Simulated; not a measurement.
Th3+, 87 electrons, occupied as [Rn] 6d1 (not the ground configuration). Calculated with a radial shooting solver on a logarithmic mesh with Libxc functionals: scalar-relativistic Kohn-Sham, LDA (Slater exchange, Perdew-Wang correlation), spin-polarised, spherical densities, point nucleus; open shells are filled with parallel spins first (spin-orbit coupling, left out, can overturn this in heavy ions).

X-ray form factor f0, the Fourier transform of the density (f0(0) = 87):

| sin(theta)/lambda (1/angstrom) | f0 (electrons) |
|---|---|
| 0.05 | 85.998 |
| 0.1 | 83.259 |
| 0.15 | 79.416 |
| 0.2 | 75.139 |
| 0.25 | 70.906 |
| 0.3 | 66.959 |
| 0.4 | 60.088 |
| 0.5 | 54.275 |
| 0.6 | 49.175 |
| 0.8 | 40.740 |
| 1 | 34.341 |
| 1.25 | 28.206 |
| 1.5 | 23.381 |
| 2 | 17.054 |

The run behind this took 0.36 s of wall time on one thread (processor not recorded).
